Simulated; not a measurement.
An input meant for trans-[Co(NCS)2(acac)2]- (C12H14CoN2O4S2⁻) (charge -1, triplet; atoms displaced at random, 0.15 Å in each coordinate).

```yaml
crystal:
  periodic: [false, false, false]
  atoms:
    - {symbol: Co, position_ang: [-0.242463, -0.012108, -0.108764]}
    - {symbol: N, position_ang: [0.169343, -0.054492, 1.704034]}
    - {symbol: C, position_ang: [-0.067141, 0.012778, 3.164894]}
    - {symbol: S, position_ang: [0.014432, -0.154040, 4.870067]}
    - {symbol: N, position_ang: [0.087335, -0.220173, -1.456086]}
    - {symbol: C, position_ang: [-0.026956, 0.015069, -3.172406]}
    - {symbol: S, position_ang: [-0.095580, -0.036088, -4.712793]}
    - {symbol: O, position_ang: [1.847062, -0.411006, -0.096135]}
    - {symbol: C, position_ang: [2.396134, 0.824080, 0.052386]}
    - {symbol: C, position_ang: [4.170749, 0.769986, 0.000124]}
    - {symbol: C, position_ang: [2.045846, 1.852942, 0.137688]}
    - {symbol: C, position_ang: [1.183989, 2.510942, 0.029946]}
    - {symbol: C, position_ang: [0.565430, 4.218054, 0.139247]}
    - {symbol: O, position_ang: [-0.180053, 2.119755, -0.129669]}
    - {symbol: H, position_ang: [4.858111, 1.258578, -0.006704]}
    - {symbol: H, position_ang: [4.383268, 0.002295, 0.848590]}
    - {symbol: H, position_ang: [4.157507, 0.253982, -0.687851]}
    - {symbol: H, position_ang: [3.256518, 2.921897, 0.188613]}
    - {symbol: H, position_ang: [1.394040, 5.059368, -0.079012]}
    - {symbol: H, position_ang: [0.099835, 4.623552, 0.808815]}
    - {symbol: H, position_ang: [0.192128, 4.360331, -1.146525]}
    - {symbol: O, position_ang: [-1.890694, -0.230284, -0.015036]}
    - {symbol: C, position_ang: [-2.518034, -0.443847, -0.137910]}
    - {symbol: C, position_ang: [-4.254307, -0.619562, -0.191432]}
    - {symbol: C, position_ang: [-1.962225, -2.229331, 0.339404]}
    - {symbol: C, position_ang: [-1.153721, -2.607270, 0.207507]}
    - {symbol: C, position_ang: [-0.442139, -4.370101, -0.098386]}
    - {symbol: O, position_ang: [-0.014556, -1.690434, -0.087801]}
    - {symbol: H, position_ang: [-4.825822, -1.391856, -0.188309]}
    - {symbol: H, position_ang: [-4.433836, 0.071162, 1.178924]}
    - {symbol: H, position_ang: [-4.322207, 0.104637, -0.924460]}
    - {symbol: H, position_ang: [-3.261306, -2.975053, 0.036204]}
    - {symbol: H, position_ang: [-1.350564, -4.966476, 0.291581]}
    - {symbol: H, position_ang: [0.055657, -4.354282, 1.115942]}
    - {symbol: H, position_ang: [-0.027021, -4.561508, -0.858455]}
basis:
  gaussian: {orbitals: "6-31G*"}
total_charge: -1
magnetization: {spin_polarized: true, initial_magnetization: 2}
hamiltonian: {xc: {name: HF}}
correlation: {method: mp2, frozen_orbitals: {Co: 9}}
scf: {lower_state_search: off}
output: {forces: true}
```

```sh
$ dft run in.yaml --threads 2 --pin off --events-out ev --progress --plain --max-ram 22528MiB --backend cuda --devices 0, --max-vram 18GiB
```

Shortened log:

```
Functional definition: HF
Error: "frozen_orbitals" has no count for N
```

In this input frozen orbitals are typed for one element alone, and the program wants a count for each (the count typed has to fit that element's core, too). The program refused the input.

Run time: the calculation behind this (35 atoms in its input) lasted 1.1 s of wall time on one NVIDIA H100 GPU, with 2 threads of AMD EPYC 7R13. The host and GPU were shared, and the program was a development build.
